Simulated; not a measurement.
Results of a calculation; reference values are marked as such.
All-electron atom: neutral copernicium in [Rn] 5f14 6d10 7s1 7p1 (a chosen configuration; the ground configuration is not known).

Code: a radial shooting solver on a logarithmic mesh with Libxc functionals. Model: scalar-relativistic Kohn-Sham, PBE, spin-polarised, spherical densities, finite nucleus; open shells are filled with parallel spins first (spin-orbit coupling, left out, can overturn this in heavy ions); Fermi nuclear charge, rms radius 6.07 fm (estimated from 0.836 A^(1/3) + 0.57 fm).

Energy parts (hartree):
| part | energy |
|---|---|
| total | -46908.7663 |
| kinetic | 62070.3704 |
| electron-nucleus | -125006.1195 |
| Hartree | 16709.5628 |
| exchange-correlation | -682.5799 |

Orbitals (lengths in bohr, moments of r in powers of bohr):
[
 {"orbital": "1s up", "occ.": "1", "eigenvalue (hartree)": "-7061.362", "<r>": "0.009809", "<1/r>": "187.1", "<r^4>": "6.223e-08"},
 {"orbital": "1s down", "occ.": "1", "eigenvalue (hartree)": "-7061.361", "<r>": "0.009809", "<1/r>": "187.1", "<r^4>": "6.223e-08"},
 {"orbital": "2s up", "occ.": "1", "eigenvalue (hartree)": "-1437.329", "<r>": "0.04119", "<1/r>": "44.17", "<r^4>": "7.572e-06"},
 {"orbital": "2s down", "occ.": "1", "eigenvalue (hartree)": "-1437.329", "<r>": "0.04119", "<1/r>": "44.17", "<r^4>": "7.572e-06"},
 {"orbital": "2p up", "occ.": "3", "eigenvalue (hartree)": "-1080.071", "<r>": "0.04156", "<1/r>": "31.38", "<r^4>": "9.213e-06"},
 {"orbital": "2p down", "occ.": "3", "eigenvalue (hartree)": "-1080.071", "<r>": "0.04156", "<1/r>": "31.38", "<r^4>": "9.213e-06"},
 {"orbital": "3s up", "occ.": "1", "eigenvalue (hartree)": "-385.0212", "<r>": "0.1076", "<1/r>": "15.73", "<r^4>": "0.0002699"},
 {"orbital": "3s down", "occ.": "1", "eigenvalue (hartree)": "-385.0208", "<r>": "0.1076", "<1/r>": "15.73", "<r^4>": "0.0002699"},
 {"orbital": "3p up", "occ.": "3", "eigenvalue (hartree)": "-289.7133", "<r>": "0.1173", "<1/r>": "12.28", "<r^4>": "0.0004015"},
 {"orbital": "3p down", "occ.": "3", "eigenvalue (hartree)": "-289.7129", "<r>": "0.1173", "<1/r>": "12.28", "<r^4>": "0.0004015"},
 {"orbital": "3d up", "occ.": "5", "eigenvalue (hartree)": "-231.7821", "<r>": "0.1083", "<1/r>": "11.04", "<r^4>": "0.0003246"},
 {"orbital": "3d down", "occ.": "5", "eigenvalue (hartree)": "-231.7817", "<r>": "0.1083", "<1/r>": "11.04", "<r^4>": "0.0003246"},
 {"orbital": "4s up", "occ.": "1", "eigenvalue (hartree)": "-109.7876", "<r>": "0.2295", "<1/r>": "6.875", "<r^4>": "0.005038"},
 {"orbital": "4s down", "occ.": "1", "eigenvalue (hartree)": "-109.7871", "<r>": "0.2295", "<1/r>": "6.875", "<r^4>": "0.005038"},
 {"orbital": "4p up", "occ.": "3", "eigenvalue (hartree)": "-78.95182", "<r>": "0.2577", "<1/r>": "5.581", "<r^4>": "0.008207"},
 {"orbital": "4p down", "occ.": "3", "eigenvalue (hartree)": "-78.95123", "<r>": "0.2577", "<1/r>": "5.581", "<r^4>": "0.008207"},
 {"orbital": "4d up", "occ.": "5", "eigenvalue (hartree)": "-56.91215", "<r>": "0.2662", "<1/r>": "4.990", "<r^4>": "0.009999"},
 {"orbital": "4d down", "occ.": "5", "eigenvalue (hartree)": "-56.91153", "<r>": "0.2662", "<1/r>": "4.990", "<r^4>": "0.009999"},
 {"orbital": "4f up", "occ.": "7", "eigenvalue (hartree)": "-36.44921", "<r>": "0.2527", "<1/r>": "4.629", "<r^4>": "0.009096"},
 {"orbital": "4f down", "occ.": "7", "eigenvalue (hartree)": "-36.44863", "<r>": "0.2527", "<1/r>": "4.629", "<r^4>": "0.009096"},
 {"orbital": "5s up", "occ.": "1", "eigenvalue (hartree)": "-28.35015", "<r>": "0.4531", "<1/r>": "3.255", "<r^4>": "0.07297"},
 {"orbital": "5s down", "occ.": "1", "eigenvalue (hartree)": "-28.34943", "<r>": "0.4531", "<1/r>": "3.255", "<r^4>": "0.07297"},
 {"orbital": "5p up", "occ.": "3", "eigenvalue (hartree)": "-18.09977", "<r>": "0.5246", "<1/r>": "2.658", "<r^4>": "0.1338"},
 {"orbital": "5p down", "occ.": "3", "eigenvalue (hartree)": "-18.09892", "<r>": "0.5246", "<1/r>": "2.658", "<r^4>": "0.1338"},
 {"orbital": "5d up", "occ.": "5", "eigenvalue (hartree)": "-10.08647", "<r>": "0.5921", "<1/r>": "2.269", "<r^4>": "0.2302"},
 {"orbital": "5d down", "occ.": "5", "eigenvalue (hartree)": "-10.08522", "<r>": "0.5920", "<1/r>": "2.269", "<r^4>": "0.2302"},
 {"orbital": "6s up", "occ.": "1", "eigenvalue (hartree)": "-5.07967", "<r>": "0.9274", "<1/r>": "1.477", "<r^4>": "1.287"},
 {"orbital": "6s down", "occ.": "1", "eigenvalue (hartree)": "-5.07808", "<r>": "0.9273", "<1/r>": "1.477", "<r^4>": "1.285"},
 {"orbital": "5f up", "occ.": "7", "eigenvalue (hartree)": "-2.76203", "<r>": "0.7094", "<1/r>": "1.828", "<r^4>": "0.5748"},
 {"orbital": "5f down", "occ.": "7", "eigenvalue (hartree)": "-2.76049", "<r>": "0.7093", "<1/r>": "1.829", "<r^4>": "0.5737"},
 {"orbital": "6p up", "occ.": "3", "eigenvalue (hartree)": "-2.34464", "<r>": "1.167", "<1/r>": "1.128", "<r^4>": "3.397"},
 {"orbital": "6p down", "occ.": "3", "eigenvalue (hartree)": "-2.34133", "<r>": "1.165", "<1/r>": "1.130", "<r^4>": "3.357"},
 {"orbital": "7s up", "occ.": "1", "eigenvalue (hartree)": "-0.42951", "<r>": "2.405", "<1/r>": "0.5290", "<r^4>": "66.96"},
 {"orbital": "6d up", "occ.": "5", "eigenvalue (hartree)": "-0.39441", "<r>": "1.733", "<1/r>": "0.7495", "<r^4>": "22.14"},
 {"orbital": "7s down", "occ.": "0", "eigenvalue (hartree)": "-0.39256", "<r>": "2.393", "<1/r>": "0.5333", "<r^4>": "66.31"},
 {"orbital": "6d down", "occ.": "5", "eigenvalue (hartree)": "-0.37549", "<r>": "1.708", "<1/r>": "0.7598", "<r^4>": "20.68"},
 {"orbital": "7p up", "occ.": "1", "eigenvalue (hartree)": "-0.08653", "<r>": "4.161", "<1/r>": "0.3031", "<r^4>": "764.9"}
]

The highest occupied level is 7p up at -2.355 eV. The configuration is held as typed, so some empty levels lie below it. The density falls to 0.001 e/bohr^3 at r = 4.63 bohr. The electron density at the nucleus is 4.054e+07 e/bohr^3 (large components only). Summed over all electrons, <r^2> = 89.68 bohr^2, which gives a Langevin (diamagnetic) susceptibility term of -71 x 10^-6 cm^3/mol. The spin density at the nucleus is 1808 e/bohr^3 (1s 5, 2s 2, 3s 1, 4s -0, 5s 1, 6s 3, 7s 1795).

Cost: the calculation behind this took 0.36 s of wall time on one thread (processor not recorded).
